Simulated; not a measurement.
Stretching the C4–H5 bond in CH8BN (SMILES BC.N) (multiplicity 1 held, fragments rigid). Energies count from the point at 1.094 Å.
Geometry at that point (charge 0, multiplicity 1):
```xyz
11

B      0.47150     0.47187     0.26880
H      0.88696     0.39080     1.40556
H      1.20452     1.12622    -0.44247
C     -1.08881     0.84427     0.14888
H     -1.26317     1.85728     0.52204
H     -1.74158     0.18676     0.73784
H     -1.46304     0.83184    -0.88316
N      0.64446    -1.08100    -0.31944
H      0.08363    -1.73594     0.21943
H      1.61403    -1.37923    -0.27151
H      0.34282    -1.13570    -1.28891
```

R- and RO- levels are restricted; in cc, def2 and unpolarised 6-31G sets they are followed outwards from rest. Unrestricted levels (U-) break spin symmetry where that is lower. Active spaces are followed from a long bond inwards. Curves can end on different states.

Cores are frozen in the correlated methods.

Programs: an electronic-structure code (Gaussian basis) for Hartree–Fock, density functionals and correlated methods. Values without a source in brackets are computed.

Energies in kcal/mol.

```
R (Å)  U-HF/cc-pVDZ  U-CCSD/cc-pVDZ  R-CCSD(T)/cc-pVDZ  U-CCSD(T)/cc-pVDZ  FIC-MRCISD on CASSCF(2,2)/cc-pVDZ  FIC-MRCISD+Q on CASSCF(2,2)/cc-pVDZ
-----  ------------  --------------  -----------------  -----------------  ---------------------------------  -----------------------------------
0.875          31.1            33.3               33.5               33.5                               33.4                                 33.4
0.984           6.3             7.3                7.5                7.5                                7.4                                  7.4
1.094           0.0             0.0                0.0                0.0                                0.0                                  0.0
1.203           3.8             2.8                2.7                2.7                                2.7                                  2.7
1.312          13.0            10.9               10.6               10.6                               10.6                                 10.7
1.476          31.0            27.2               26.7               26.7                               26.4                                 26.7
1.640          50.3            44.5               43.5               43.5                               43.0                                 43.4
1.914          72.2            70.8               67.9               68.9                               66.9                                 67.7
2.187          81.0            90.4               85.4               87.9                               84.2                                 85.2
2.515          85.0           102.9               97.2              102.2                               96.8                                 98.1
2.953          86.7           107.8              100.2              108.3                              104.4                                105.8
3.499          87.3           109.0               92.7              109.6                              107.2                                108.7
```

Doubts at one or more of the structures used: a spin-contaminated determinant (U-HF/cc-pVDZ, U-CCSD/cc-pVDZ, U-CCSD(T)/cc-pVDZ); T1 above 0.05 (U-CCSD/cc-pVDZ, R-CCSD(T)/cc-pVDZ, U-CCSD(T)/cc-pVDZ); the program's own flag: other amplitudes (U-CCSD/cc-pVDZ, U-CCSD(T)/cc-pVDZ); a restricted determinant that unrestricted orbitals would lower (R-CCSD(T)/cc-pVDZ); other coupled-cluster roots lie near (R-CCSD(T)/cc-pVDZ).

The program is a quantum-chemistry and plane-wave code.
